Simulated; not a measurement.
Values are calculated unless marked as measured or tabulated.
Correlation energies from several functionals, in hartree. Species: Os8+ [Xe] 4f14; Cm3+ [Rn] 5f7; Rb+ [Kr]; Pb2+ [Hg]; Pt37+ [Kr] 4d5. Level of theory: non-relativistic Kohn-Sham, PBE, spin-polarised, spherical densities, point nucleus (a radial shooting solver on a logarithmic mesh with Libxc functionals). Every spin shell is full or empty, so the densities are truly spherical. Functionals are evaluated on that one density, not self-consistently.

| functional | Os8+ | Cm3+ | Rb+ | Pb2+ | Pt37+ |
|---|---|---|---|---|---|
| PW92 | -7.3861 | -10.023 | -3.3266 | -8.4609 | -4.9223 |
| PBE | -4.2563 | -5.9755 | -1.7920 | -4.9801 | -2.4500 |
| LYP | -3.7920 | -5.1395 | -1.7731 | -4.3966 | -2.2898 |
| P86 | -4.7998 | -6.6953 | -2.0373 | -5.5935 | -2.9757 |
| revTPSS | -4.2883 | -6.0155 | -1.8217 | -5.0190 | -2.4716 |
| SCAN | -4.2907 | -6.0261 | -1.7836 | -5.0103 | -2.4530 |
| r2SCAN | -4.3069 | -6.0363 | -1.7986 | -5.0262 | -2.4653 |
| Tao-Mo | -4.1613 | -5.8616 | -1.7137 | -4.8715 | -2.3772 |

Run times: 5 timed runs behind this took 0.25 to 0.46 s of wall time each (median 0.37 s), on one thread (processor not recorded).
